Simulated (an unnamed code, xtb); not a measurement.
# Two structures of CH2F2MgO

Structure a is a singlet given by its coordinates and structure b is a singlet given by its coordinates. Both are isolated molecules in the gas phase, relaxed with B3LYP-D3(BJ)/def2-SVP.

a (Å):

```yaml
atoms:
  - { symbol: C, position_ang: [0.1143, 0.1430, -0.7857] }
  - { symbol: F, position_ang: [-0.9474, 1.9301, -1.8583] }
  - { symbol: F, position_ang: [1.9159, 3.8790, -2.0030] }
  - { symbol: Mg, position_ang: [0.7325, 2.6020, -1.7317] }
  - { symbol: O, position_ang: [1.1530, 0.7940, -0.8136] }
  - { symbol: H, position_ang: [-0.5713, 0.1802, 0.0854] }
  - { symbol: H, position_ang: [-0.1438, -0.5737, -1.5918] }
```

Close contacts (Å): C1–Mg4 2.71, C1–O5 1.23, F2–Mg4 1.81, F3–Mg4 1.76, Mg4–O5 2.07, C1–H6 1.11, C1–H7 1.11.

b (Å):

```yaml
atoms:
  - { symbol: C, position_ang: [0.1832, -0.4491, -0.1869] }
  - { symbol: F, position_ang: [0.6062, -0.0759, 0.9938] }
  - { symbol: F, position_ang: [-0.2063, -2.0057, -2.4084] }
  - { symbol: Mg, position_ang: [-1.1151, -0.4936, -2.7805] }
  - { symbol: O, position_ang: [-0.5035, 0.2789, -0.8557] }
  - { symbol: H, position_ang: [0.5034, -1.4598, -0.5028] }
  - { symbol: H, position_ang: [-2.0812, 0.4367, -3.8088] }
```

Close contacts (Å): C1–F2 1.31, C1–O5 1.20, F3–Mg4 1.80, Mg4–O5 2.16, C1–H6 1.11, Mg4–H7 1.69.

Problem. Estimate E(b) − E(a) at the level CCSD(T)/def2-SVP + ΔMP2/def2-TZVPP.

Solution. Calculated at CCSD(T)/def2-SVP + ΔMP2/def2-TZVPP: E(b) − E(a) = +38.4 kcal/mol, so structure a lies lower.

The same difference at several levels:

```csv
level,geometry,E(b) − E(a) (kcal/mol),departure from the last row (kcal/mol),"job, with rough time for the two"
B3LYP-D3(BJ)/def2-SVP,B3LYP-D3(BJ)/def2-SVP,+35.6,−2.8,"optimisation, 2 min"
HF/def2-SVP,B3LYP-D3(BJ)/def2-SVP,+38.2,−0.2,part of the CCSD(T) run
MP2/def2-SVP,B3LYP-D3(BJ)/def2-SVP,+39.1,+0.7,part of the CCSD(T) run
CCSD(T)/def2-SVP,B3LYP-D3(BJ)/def2-SVP,+37.6,−0.8,single point
CCSD(T)/def2-SVP + ΔMP2/def2-TZVPP,B3LYP-D3(BJ)/def2-SVP,+38.4,,"single point, 32 s"
```

The levels shown agree on the order. The largest departure from CCSD(T)/def2-SVP + ΔMP2/def2-TZVPP is that of B3LYP-D3(BJ)/def2-SVP, 2.8 kcal/mol. Levels run at GFN2-xTB geometries aren't shown. The last row adds to CCSD(T) the change of the MP2 difference between the two basis sets, here +0.8 kcal/mol.

With harmonic frequencies from B3LYP-D3(BJ)/def2-SVP (ideal gas, rigid rotor, one conformer each, 298.15 K, 1 atm): on the last row, ΔE + ΔZPE = +36.7 kcal/mol. A mode under 50 cm⁻¹ makes harmonic enthalpies and free energies unreliable, so none is given.

The correlated steps freeze 5 core orbitals; the last core shell of Mg is correlated, in a basis made for valence electrons. Run with the unnamed code; the last row on 1 thread of Intel(R) Xeon(R) Platinum 8375C CPU @ 2.90GHz (Ice Lake) on a shared host.

Hardware: 14 timed runs behind this (inputs of 7 atoms), on one thread of Intel Xeon Platinum 8375C (Ice Lake). The machines were shared, so the times are rough. The unnamed code was a development build.
